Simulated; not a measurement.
Species: the cobalt ion Co5+. Configuration: [Ar] 3d4.

All-electron calculation, scalar-relativistic Kohn-Sham, PBE, spin-polarised, spherical densities, finite nucleus; open shells are filled with parallel spins first; Fermi nuclear charge, rms radius 3.7875 fm. Program: a radial shooting solver on a logarithmic mesh with Libxc functionals.

Energy parts (Ry):
| part | energy |
|---|---|
| total | -2772.40637 |
| kinetic | 2808.72789 |
| electron-nucleus | -6500.22092 |
| Hartree | 1032.93006 |
| exchange-correlation | -113.84341 |

Orbitals (lengths in bohr, moments of r in powers of bohr):
\begin{tabular}{lrrrr}
orbital & occ. & eigenvalue (Ry) & <r> & <r^4> \\ \hline
1s up & 1 & -564.5657 & 0.05620 & 0.00004641 \\
1s down & 1 & -564.5665 & 0.05620 & 0.00004640 \\
2s up & 1 & -72.79306 & 0.2556 & 0.01037 \\
2s down & 1 & -72.58636 & 0.2551 & 0.01027 \\
2p up & 3 & -63.27386 & 0.2252 & 0.007869 \\
2p down & 3 & -63.11785 & 0.2246 & 0.007775 \\
3s up & 1 & -13.88744 & 0.7493 & 0.6523 \\
3s down & 1 & -13.46459 & 0.7531 & 0.6691 \\
3p up & 3 & -11.12198 & 0.7744 & 0.8128 \\
3p down & 3 & -10.70648 & 0.7802 & 0.8448 \\
3d up & 4 & -6.71074 & 0.8226 & 1.362 \\
3d down & 0 & -6.29832 & 0.8400 & 1.516 \\
\end{tabular}

The highest occupied level is 3d up at -91.304 eV. The density falls to 0.001 e/bohr^3 at r = 2.30 bohr.

Cost: the calculation behind this took 0.13 s on one thread (processor not recorded).
